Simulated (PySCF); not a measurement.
C2F6S: core ionisation energies

Species: C2F6S.
Z-matrix (Å and degrees, PBE0-D3(BJ)/def2-TZVP geometry), rows numbered from 1:
```
F 
C   1  1.3263
F   2  1.3303  1  108.69
F   2  1.3265  1  107.72  3  -117.32
S   2  1.8192  1  113.11  3   117.05
C   5  1.8193  2   99.90  1    56.98
F   6  1.3260  5  113.17  2   -65.50
F   6  1.3264  5  113.06  2    57.31
F   6  1.3303  5  105.65  2   176.07
```

Computed, not measured: delta-SCF UKS SCAN, pcX-3 on the ionised atom, pcseg-2 elsewhere, spin-free X2C (PySCF). Binding energies are ΔSCF values: E(core-ionised, relaxed orbitals) − E(ground state) at a fixed geometry, referred to the vacuum level.

Question: Give the core binding energies atom by atom.

Answer: 
```csv
atom(s),bonded to,level,binding energy (eV),count
C2/C6,3 F and S,C 1s,299.28,2
F1 (×6),C,F 1s,694.60,6
S5,2 C,S 1s,2479.02,1
```

Question: Which photon energy gives electrons from C 1s of C2/C6 a kinetic energy of 150 eV, and what is their de Broglie wavelength?

Answer: hν = 299.28 + 150 = 449.28 eV, recoil neglected; λ = 12.264 Å/√(E/eV) = 1.00 Å.

Question: Which photon wavelength matches the C 1s of C2/C6 threshold?

Answer: λ = hc/E = 12398.42 eV Å / 299.28 eV = 41.427 Å.

Topologically equivalent atoms share the value of their first member; where this conformer doesn't relate them by symmetry, their own values could differ. Not every level is listed. Isolated species at its PBE0-D3(BJ)/def2-TZVP geometry, gas phase.

Timing: the PySCF run behind this (9 atoms in its input) took 1.9 min of wall time on 2 threads of Intel Xeon at 2.5 GHz, with a peak memory of 1.9 GiB. The host was shared, so the time is rough.
